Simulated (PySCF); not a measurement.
CH, charge +1, singlet, geometry from GFN2-xTB (a state made from the parent by changing its charge). Base run: CCSD(T)/def2-SVP run with PySCF.

The PySCF input:
```python
from pyscf import gto, scf, cc

mol = gto.M(
    atom='''
C    -0.000000   -0.000000   -0.171477
H     0.000000    0.000000    1.028862
''',
    basis='def2-svp',
    charge=1,
    spin=0,
    verbose=4,
)

mf = scf.RHF(mol)
mf.kernel()

mycc = cc.CCSD(mf)
mycc.kernel()
et = mycc.ccsd_t()
print('E(CCSD(T)) = %.10f' % (mycc.e_tot + et))
mf.analyze()
```

The base run was repeated with changes; each row names its change, and settings that it needs were set with it.

```tsv
change	ΔE vs base (mEh)	MP2 correlation (Eh)	CC correlation without the perturbative part (Eh)	basis functions
base	0.000	-0.07141	-0.10244	19
frozen = 2	69.006	-0.02220	-0.03512	19
density fitting = JK and correlation	-0.047	-0.07126	-0.10247	19
cc.level_shift = 0.2	0.000	-0.07141	-0.10244	19
cc.diis_space = 10	0.000	-0.07141	-0.10244	19
cc.conv_tol = 1e-5	0.000	-0.07141	-0.10244	19
method = mp2	32.712	-0.07141	-	19
cc.diis_space = 3	0.000	-0.07141	-0.10244	19
cc.direct = True	0.000	-0.07141	-0.10244	19
cart = on	-8.247	-0.07649	-0.10735	20
```
